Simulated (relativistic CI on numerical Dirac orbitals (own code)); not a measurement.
**Inner-shell lines of No LXXXII**

These numbers are calculated, not measured: Dirac-Coulomb-Breit CI, orbitals from a KLI potential per configuration, model QED (radiative potential, 1s self-energy scaled to tabulated hydrogen-like ionisation energies), valence Slater integrals scaled by 0.9 (own radial code, finite nucleus).

Configurations in the expansion (outside the closed core 1s2 2s2 3s2 3p6): 2p6 3d3, 2p5 3d4, 2p5 3d3 4s. Levels of other configurations are missing.

The table holds the strongest lines. The upper levels have an inner-shell vacancy. Auger decay, open to those above the ionisation limit, is not computed, and radiative decays to configurations outside the model are missing too. Absolute energies can be off by a few tenths of a per cent, and at this charge the scaling can make term splittings too narrow, so close lines can change order. LS names give the leading component, which can be well under half, for lower levels too. Brackets number the levels in order of energy.

| λ (Å) | Upper | Lower | A (s⁻¹) | gA (s⁻¹) |
| --- | --- | --- | --- | --- |
| 0.699789 | 2p5 3d4 2F°_5/2 [34] | 2p6 3d3 2D_3/2 [1] | 8.68e+15 | 5.21e+16 |
| 0.699759 | 2p5 3d4 2F°_5/2 [125] | 2p6 3d3 2D_3/2 [16] | 5.53e+15 | 3.32e+16 |
| 0.699752 | 2p5 3d4 4F°_9/2 [131] | 2p6 3d3 2G_9/2 [17] | 5.72e+15 | 5.72e+16 |
| 0.699686 | 2p5 3d4 2G°_9/2 [116] | 2p6 3d3 2F_7/2 [14] | 2.98e+15 | 2.98e+16 |
| 0.699668 | 2p5 3d4 2D°_3/2 [127] | 2p6 3d3 2D_3/2 [16] | 7.13e+15 | 2.85e+16 |
| 0.699632 | 2p5 3d4 2D°_3/2 [35] | 2p6 3d3 2D_3/2 [1] | 9.31e+15 | 3.72e+16 |
| 0.699544 | 2p5 3d4 2F°_7/2 [118] | 2p6 3d3 2F_7/2 [14] | 3.48e+15 | 2.78e+16 |
| 0.699477 | 2p5 3d4 2H°_11/2 [110] | 2p6 3d3 2H_11/2 [11] | 7.54e+15 | 9.04e+16 |
| 0.69947 | 2p5 3d4 2G°_7/2 [72] | 2p6 3d3 2G_7/2 [5] | 8.16e+15 | 6.53e+16 |
| 0.699442 | 2p5 3d4 2D°_5/2 [134] | 2p6 3d3 2D_5/2 [19] | 5.74e+15 | 3.45e+16 |
| 0.699433 | 2p5 3d4 2G°_7/2 [71] | 2p6 3d3 2H_9/2 [4] | 6.59e+15 | 5.27e+16 |
| 0.699415 | 2p5 3d4 2D°_5/2 [82] | 2p6 3d3 2D_5/2 [7] | 1.00e+16 | 6.03e+16 |
| 0.69938 | 2p5 3d4 2F°_5/2 [76] | 2p6 3d3 2G_7/2 [5] | 8.03e+15 | 4.82e+16 |
| 0.699333 | 2p5 3d4 2G°_9/2 [108] | 2p6 3d3 4F_9/2 [9] | 7.34e+15 | 7.34e+16 |
| 0.699287 | 2p5 3d4 2H°_9/2 [74] | 2p6 3d3 2H_9/2 [4] | 7.98e+15 | 7.98e+16 |
| 0.699195 | 2p5 3d4 4D°_5/2 [106] | 2p6 3d3 4F_7/2 [8] | 6.33e+15 | 3.80e+16 |
| 0.699123 | 2p5 3d4 2P°_3/2 [83] | 2p6 3d3 2D_5/2 [7] | 6.81e+15 | 2.72e+16 |
| 0.69911 | 2p5 3d4 4G°_5/2 [68] | 2p6 3d3 4F_5/2 [2] | 5.48e+15 | 3.29e+16 |
| 0.699096 | 2p5 3d4 4P°_5/2 [117] | 2p6 3d3 4P_5/2 [13] | 6.04e+15 | 3.62e+16 |
| 0.699015 | 2p5 3d4 2P°_3/2 [136] | 2p6 3d3 2D_5/2 [19] | 7.42e+15 | 2.97e+16 |
| 0.698818 | 2p5 3d4 2D°_5/2 [124] | 2p6 3d3 2F_7/2 [14] | 7.10e+15 | 4.26e+16 |
| 0.698765 | 2p5 3d4 2G°_9/2 [120] | 2p6 3d3 2H_11/2 [11] | 8.78e+15 | 8.78e+16 |
| 0.698479 | 2p5 3d4 2F°_7/2 [133] | 2p6 3d3 2G_9/2 [17] | 9.62e+15 | 7.69e+16 |
| 0.520349 | 2p5 3d4 2D°_5/2 [284] | 2p6 3d3 2D_5/2 [7] | 5.16e+15 | 3.10e+16 |
| 0.520161 | 2p5 3d4 2H°_9/2 [279] | 2p6 3d3 2H_9/2 [4] | 3.91e+15 | 3.91e+16 |
| 0.519768 | 2p5 3d4 2H°_11/2 [299] | 2p6 3d3 2H_11/2 [11] | 6.84e+15 | 8.21e+16 |
| 0.519622 | 2p5 3d4 2F°_7/2 [283] | 2p6 3d3 2H_9/2 [4] | 7.10e+15 | 5.68e+16 |
| 0.519584 | 2p5 3d4 2G°_7/2 [297] | 2p6 3d3 4F_9/2 [9] | 5.48e+15 | 4.38e+16 |
| 0.519531 | 2p5 3d4 2H°_11/2 [299] | 2p6 3d3 4F_9/2 [9] | 2.70e+15 | 3.25e+16 |
| 0.519526 | 2p5 3d4 4F°_9/2 [320] | 2p6 3d3 2G_9/2 [17] | 5.43e+15 | 5.43e+16 |
| 0.519468 | 2p5 3d4 2H°_11/2 [321] | 2p6 3d3 2G_9/2 [17] | 6.27e+15 | 7.53e+16 |
| 0.519389 | 2p5 3d4 2F°_7/2 [331] | 2p6 3d3 2D_5/2 [19] | 5.81e+15 | 4.65e+16 |
| 0.519379 | 2p5 3d4 2F°_7/2 [322] | 2p6 3d3 2G_9/2 [17] | 3.79e+15 | 3.03e+16 |
| 0.519349 | 2p5 3d4 2D°_5/2 [332] | 2p6 3d3 2D_5/2 [19] | 5.43e+15 | 3.26e+16 |
| 0.51918 | 2p5 3d4 2G°_9/2 [305] | 2p6 3d3 2H_11/2 [11] | 3.89e+15 | 3.89e+16 |

Time and hardware: the run behind this needed 0.82 s of wall time on one thread (processor not recorded).
